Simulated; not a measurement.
Species: the curium ion Cm71+. Configuration: [Ar] 3d7. Calculated with a radial shooting solver on a logarithmic mesh with Libxc functionals: Dirac Kohn-Sham, BLYP, spin-unpolarised, spherical densities, finite nucleus; open shells fill j = l - 1/2 first; Fermi nuclear charge, rms radius 5.8153 fm.

Normalised radial functions P(r) = r R(r) (large component), r in bohr:

| r | 3s1/2 | 3p1/2 | 3d5/2 |
|---|---|---|---|
| 0.0009966 | 0.6560 | 0.1316 | 0.0001 |
| 0.001237 | 0.7435 | 0.1596 | 0.0001 |
| 0.001535 | 0.8360 | 0.1943 | 0.0003 |
| 0.001905 | 0.9306 | 0.2375 | 0.0005 |
| 0.002365 | 1.0225 | 0.2918 | 0.0009 |
| 0.002935 | 1.1047 | 0.3599 | 0.0016 |
| 0.003642 | 1.1674 | 0.4454 | 0.0030 |
| 0.004521 | 1.1969 | 0.5522 | 0.0055 |
| 0.00561 | 1.1762 | 0.6843 | 0.0099 |
| 0.006963 | 1.0849 | 0.8448 | 0.0179 |
| 0.008642 | 0.9016 | 1.0343 | 0.0319 |
| 0.01073 | 0.6080 | 1.2482 | 0.0562 |
| 0.01331 | 0.1962 | 1.4731 | 0.0976 |
| 0.01652 | -0.3202 | 1.6814 | 0.1662 |
| 0.0205 | -0.8926 | 1.8271 | 0.2768 |
| 0.02545 | -1.4259 | 1.8433 | 0.4484 |
| 0.03158 | -1.7773 | 1.6488 | 0.7021 |
| 0.0392 | -1.7779 | 1.1674 | 1.0543 |
| 0.04865 | -1.2899 | 0.3669 | 1.5048 |
| 0.06038 | -0.2944 | -0.6913 | 2.0186 |
| 0.07494 | 1.0261 | -1.8156 | 2.5109 |
| 0.093 | 2.2812 | -2.7055 | 2.8489 |
| 0.1154 | 3.0112 | -3.0624 | 2.8891 |
| 0.1433 | 2.9455 | -2.7647 | 2.5539 |
| 0.1778 | 2.2082 | -1.9827 | 1.9073 |
| 0.2207 | 1.2498 | -1.0980 | 1.1567 |
| 0.2739 | 0.5128 | -0.4482 | 0.5420 |
| 0.3399 | 0.1436 | -0.1266 | 0.1844 |
| 0.4218 | 0.0255 | -0.0230 | 0.0425 |

3s1/2: eigenvalue -10983.9 eV, 2 radial nodes at r = 0.0145, 0.0635 bohr, <r> = 0.134 bohr, 90 % of the charge inside 0.197 bohr. 3p1/2: eigenvalue -10655.5 eV, 1 radial node at r = 0.0527 bohr, <r> = 0.125 bohr, 90 % of the charge inside 0.189 bohr. 3d5/2: eigenvalue -8727.7 eV, 0 radial nodes, <r> = 0.126 bohr, 90 % of the charge inside 0.193 bohr.

Time and hardware: the calculation behind this needed 0.09 s on one thread (processor not recorded).
